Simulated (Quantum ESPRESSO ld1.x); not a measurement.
Results of a calculation; reference values are marked as such.
Fr73+, 14 electrons, occupied as [Ne] 3s2 3p2. Code: ld1.x of Quantum ESPRESSO 7.5. Model: non-relativistic Kohn-Sham, LDA (Slater exchange, VWN5 correlation), spin-unpolarised, spherical densities, point nucleus; relativity is left out, which matters for an element this heavy.

Unscreened Slater integrals over Kohn-Sham orbitals (hartree). Empty in this configuration: 3d, 4s.

| integral | value |
|---|---|
| F0(4s,4s) | 2.9312 |
| F0(4s,3d) | 3.6988 |
| G2(4s,3d) | 0.33619 |
| F0(4s,3p) | 3.5959 |
| G1(4s,3p) | 0.38760 |
| F0(4s,3s) | 3.5463 |
| G0(4s,3s) | 0.29324 |
| F0(4s,2p) | 4.1266 |
| G1(4s,2p) | 0.24795 |
| F0(3d,3d) | 6.6926 |
| F2(3d,3d) | 3.5072 |
| F4(3d,3d) | 2.2808 |
| F0(3d,3p) | 6.0549 |
| F2(3d,3p) | 2.8750 |
| G1(3d,3p) | 2.8512 |
| G3(3d,3p) | 1.9695 |
| F0(3d,3s) | 5.8168 |
| G2(3d,3s) | 1.9825 |
| F0(3d,2p) | 8.3485 |
| F2(3d,2p) | 2.7631 |
| G1(3d,2p) | 2.7007 |
| G3(3d,2p) | 1.5687 |
| F0(3p,3p) | 5.6923 |
| F2(3p,3p) | 2.8608 |
| F0(3p,3s) | 5.4955 |
| G1(3p,3s) | 3.4581 |
| F0(3p,2p) | 7.4782 |
| F2(3p,2p) | 1.9899 |
| G0(3p,2p) | 0.77362 |
| G2(3p,2p) | 0.87010 |
| F0(3s,3s) | 5.3391 |
| F0(3s,2p) | 6.9865 |
| G1(3s,2p) | 0.74289 |
| F0(2p,2p) | 14.975 |
| F2(2p,2p) | 7.2017 |

Derived for the open shells (J is the average intra-shell exchange parameter used in DFT+U). 3p: J = F2/5 = 0.5722 hartree.

The run behind this took 0.98 s (wall time) on one thread (processor not recorded).
